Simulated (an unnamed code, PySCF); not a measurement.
C₃H₇FSi, SMILES C(C[SiH2]F)=C. Atoms are numbered in the order given.

```xyz
12

Si     1.0475    -0.2033     0.0775
F      2.2812     0.7876    -0.3273
C     -0.5817     0.7345    -0.0362
C     -1.6832    -0.1243     0.5150
C     -2.4933    -0.9057    -0.2083
H      1.0471    -1.3465    -0.8732
H      1.2813    -0.6758     1.4690
H     -0.4861     1.6797     0.5245
H     -0.7605     0.9903    -1.0939
H     -1.7793    -0.1382     1.6080
H     -2.4356    -0.9352    -1.3016
H     -3.2487    -1.5367     0.2666
```
Charge 0, spin multiplicity 1.

Geometry optimised at B3LYP-D3(BJ)/def2-SVP. Other conformers were not sampled.

Two levels are set side by side: PBE-D3(BJ)/def2-SVP (unnamed code) and B3LYP-D3(BJ)/def2-SVP (unnamed code). Each level has its own optimised geometry; the coordinates shown are those of the second. Frequencies come from the Hessian of PySCF at each geometry. Differences are taken from unrounded values.

```csv
quantity,B3LYP-D3(BJ)
mean bond length (Å),1.347
bond Si1–F2 (Å),1.633
bond Si1–C3 (Å),1.883
bond C3–C4 (Å),1.502
bond C4–C5 (Å),1.338
bond Si1–H6 (Å),1.487
bond Si1–H7 (Å),1.488
bond C3–H8 (Å),1.103
bond C3–H9 (Å),1.103
bond C4–H10 (Å),1.097
bond C5–H11 (Å),1.095
bond C5–H12 (Å),1.093
highest harmonic wavenumber (cm⁻¹),3231
mean harmonic wavenumber (cm⁻¹),1318
zero-point energy (kcal/mol),56.52
```

Task: What does PBE-D3(BJ) give, and how far is it from B3LYP-D3(BJ)? (Estimate from the structure and the level; the computed values follow.)

Result: 
| quantity | PBE-D3(BJ) | PBE-D3(BJ) minus B3LYP-D3(BJ) |
|---|---|---|
| mean bond length (Å) | 1.356 | 0.009 |
| bond Si1–F2 (Å) | 1.645 | 0.011 |
| bond Si1–C3 (Å) | 1.891 | 0.008 |
| bond C3–C4 (Å) | 1.501 | 0.000 |
| bond C4–C5 (Å) | 1.347 | 0.009 |
| bond Si1–H6 (Å) | 1.501 | 0.014 |
| bond Si1–H7 (Å) | 1.502 | 0.014 |
| bond C3–H8 (Å) | 1.110 | 0.007 |
| bond C3–H9 (Å) | 1.110 | 0.007 |
| bond C4–H10 (Å) | 1.105 | 0.008 |
| bond C5–H11 (Å) | 1.103 | 0.008 |
| bond C5–H12 (Å) | 1.101 | 0.008 |
| highest harmonic wavenumber (cm⁻¹) | 3172 | -59 |
| mean harmonic wavenumber (cm⁻¹) | 1281 | -37 |
| zero-point energy (kcal/mol) | 54.94 | -1.57 |

GGA bonds tend to be longer and softer than those of functionals with exact exchange. Differences between two approximate levels are no errors against the true value.
